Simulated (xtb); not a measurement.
C₂H₆O₂, SMILES C(O)CO. All values are semi-empirical tight-binding results from xtb (GFN2-xTB unless named), good for trends rather than for accurate numbers. Geometry: GFN2-xTB. Other conformers were not sampled.

```yaml
orbital_gap: 11.90 eV
dipole_moment: 2.84 D
zero_point_energy: 51.5 kcal/mol
G − E(el) at 298.15 K (modified RRHO): 34.3 kcal/mol
static polarisability (D4 model): 37.9 bohr³
solvation energy, GFN2-xTB/ALPB(water): -8.0 kcal/mol
solvation energy, GFN2-xTB/ALPB(dmso): -9.5 kcal/mol
```

Computed IR lines (harmonic; lines under 4 % of the strongest left out, lines within 3 cm⁻¹ merged):
ν (cm⁻¹): 119 (w), 282 (s), 308 (m), 446 (vs), 492 (w), 878 (w), 909 (w), 1052 (m), 1075 (m), 1125 (m), 1145 (w), 1217 (w), 1240 (m), 1314 (w), 1339 (m), 1366 (w), 2896 (s), 2913 (m), 2991 (m), 3524 (w), 3577 (w) (against the strongest line: vs over 80 %, s over 45 %, m over 15 %, w over 4 %, vw less)
